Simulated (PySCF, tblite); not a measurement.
Isomers of C6H15OPSi, one GFN2-xTB conformer each. Single-point energies are computed at PBE0/pcSseg-1 (PySCF, gas phase, no added dispersion term), electronic only.

Task: Rank them by PBE0/pcSseg-1 energy, lowest first (kJ/mol).
A. `[CH3:1][CH2:2][P:3]1(=[O:4])[CH2:5][CH2:6][SiH2:7][CH2:8][CH2:9]1` with C1–C2–P3–O4 180°, C2–P3–C5–C6 -176°, P3–C5–C6–Si7 -63°, C5–C6–Si7–C8 52°, C6–Si7–C8–C9 -52°
B. `[CH3:1][C:2](=[O:3])[CH2:4][P:5]([CH3:6])[SiH:7]([CH3:8])[CH3:9]` with C1–C2–C4–P5 -75°, C2–C4–P5–C6 -166°, C4–P5–Si7–C8 89°
C. `[CH2:1]=[CH:2][P@@:3](=[CH2:4])([CH2:5][SiH3:6])[CH2:7][O:8][CH3:9]` with C1–C2–P3–C4 -27°, C2–P3–C5–Si6 59°, C2–P3–C7–O8 -55°, P3–C7–O8–C9 -173°
D. `[CH3:1][C@@H:2]1[CH2:3][CH2:4][CH2:5][P@H:6](=[O:7])[C@@H:8]1[SiH3:9]` with C1–C2–C3–C4 -64°, C2–C3–C4–C5 -68°, C3–C4–C5–P6 64°, C4–C5–P6–O7 74°
E. `[CH3:1]/[CH:2]=[CH:3]\[P@@:4](=[O:5])([CH2:6][CH3:7])[CH2:8][SiH3:9]` with C2–C3–P4–O5 -38°, C3–P4–C6–C7 -178°, C3–P4–C8–Si9 71°
F. `[CH3:1][CH2:2][Si@H:3]1[CH2:4][CH2:5][P@H:6](=[O:7])[CH2:8][CH2:9]1` with C1–C2–Si3–C4 178°, C2–Si3–C4–C5 172°, Si3–C4–C5–P6 -58°, C4–C5–P6–O7 -171°, C5–P6–C8–C9 -61°
G. `[CH3:1][C@@H:2]1[CH2:3][CH2:4][P@H:5](=[O:6])[CH2:7][C@@H:8]1[SiH3:9]` with C1–C2–C3–C4 -63°, C2–C3–C4–P5 -57°, C3–C4–P5–O6 173°, C4–P5–C7–C8 -46°
H. `[CH3:1][Si@H:2]1[CH2:3][CH2:4][P@@:5]([CH3:6])(=[O:7])[CH2:8][CH2:9]1` with C1–Si2–C3–C4 175°, Si2–C3–C4–P5 -62°, C3–C4–P5–C6 -179°, C4–P5–C8–C9 -70°
I. `[CH3:1][SiH:2]([CH3:3])[P:4]1[CH2:5][CH2:6][O:7][CH2:8][CH2:9]1` with C1–Si2–P4–C5 -169°, Si2–P4–C5–C6 157°, P4–C5–C6–O7 -66°, C5–C6–O7–C8 66°, C6–O7–C8–C9 -66°

Result: H (0.0), A (46.1), F (58.1), B (79.9), D (110.0), I (112.4), G (112.9), E (150.6), C (457.9).

As drawn, the lowest has a P=O bond, which the highest lacks; the highest has a C=C bond outside aromatic rings, which the lowest lacks. Neighbours about 10 kJ/mol apart or less (C[C@@H]1CCC[P@H](=O)[C@@H]1[SiH3] and C[SiH](C)P1CCOCC1; C[SiH](C)P1CCOCC1 and C[C@@H]1CC[P@H](=O)C[C@@H]1[SiH3]) can change places with a better method, another conformer or zero-point energy. GFN2-xTB itself gives, in the same order: 55.0, 38.1, 63.5, 246.1, 0.0, 226.8, 13.7, 119.2, 479.4. GFN2-xTB puts C[C@@H]1CCC[P@H](=O)[C@@H]1[SiH3] lowest instead; measured from each level's own lowest isomer, the values differ by up to 166.2 kJ/mol (CC(=O)CP(C)[SiH](C)C: 246.1 against 79.9).

Task: Which frontier levels, dipoles and rotational constants go with these structures?

Result: 
```csv
SMILES,"HOMO (eV, PBE0/pcSseg-1)",LUMO (eV),dipole (D),"A, B, C (MHz)"
C[Si@H]1CC[P@@](C)(=O)CC1,-7.33,0.88,3.29,"2260, 779.4, 709.0"
CCP1(=O)CC[SiH2]CC1,-7.36,0.84,3.62,"1891, 823.2, 797.4"
CC[Si@H]1CC[P@H](=O)CC1,-7.35,0.78,4.73,"2700, 629.5, 542.8"
CC(=O)CP(C)[SiH](C)C,-6.63,-0.62,1.91,"1239, 993.3, 753.7"
C[C@@H]1CCC[P@H](=O)[C@@H]1[SiH3],-7.46,0.51,3.87,"1588, 1076, 824.1"
C[SiH](C)P1CCOCC1,-6.57,0.57,1.16,"2258, 686.3, 574.1"
C[C@@H]1CC[P@H](=O)C[C@@H]1[SiH3],-7.26,0.35,4.36,"1781, 819.0, 646.9"
C/C=C\[P@@](=O)(CC)C[SiH3],-7.44,-0.47,3.44,"1230, 949.8, 647.5"
C=C[P@@](=C)(C[SiH3])COC,-5.33,-0.59,3.50,"1459, 854.7, 749.8"
```

Task: What happens when harmonic zero-point energies from GFN2-xTB frequencies are added?

Result: 
```csv
SMILES,ZPE (kJ/mol),electronic (kJ/mol),with ZPE (kJ/mol)
C[Si@H]1CC[P@@](C)(=O)CC1,516.8,0.0,0.0
CCP1(=O)CC[SiH2]CC1,515.3,46.1,44.5
CC[Si@H]1CC[P@H](=O)CC1,518.8,58.1,60.1
CC(=O)CP(C)[SiH](C)C,507.4,79.9,70.5
C[C@@H]1CCC[P@H](=O)[C@@H]1[SiH3],511.7,110.0,104.8
C[SiH](C)P1CCOCC1,518.2,112.4,113.8
C[C@@H]1CC[P@H](=O)C[C@@H]1[SiH3],510.0,112.9,106.1
C/C=C\[P@@](=O)(CC)C[SiH3],498.9,150.6,132.7
C=C[P@@](=C)(C[SiH3])COC,487.9,457.9,428.9
```

The zero-point energies span 30.9 kJ/mol. The lowest isomer stays, but the order above it changes.

Task: As an exercise, what shares would exp(−E/RT) give at 2000 K from these electronic energies alone (no entropy, no degeneracies)?

Result: RT = 16.629 kJ/mol: C[Si@H]1CC[P@@](C)(=O)CC1 90.5 %, CCP1(=O)CC[SiH2]CC1 5.7 %, CC[Si@H]1CC[P@H](=O)CC1 2.8 %, CC(=O)CP(C)[SiH](C)C 0.7 %, C[C@@H]1CCC[P@H](=O)[C@@H]1[SiH3] 0.1 %, C[SiH](C)P1CCOCC1 0.1 %, C[C@@H]1CC[P@H](=O)C[C@@H]1[SiH3] 0.1 %, C/C=C\[P@@](=O)(CC)C[SiH3] under 0.1 %, C=C[P@@](=C)(C[SiH3])COC under 0.1 %.

Wall time of the runs with 24 atoms in the input, where recorded: PBE0/pcSseg-1 NMR shielding in PySCF (9 runs), 52 s to 3.6 min each. They ran on one thread of various Arm Neoverse and Intel Xeon processors (where recorded). Some hosts were shared with other jobs.
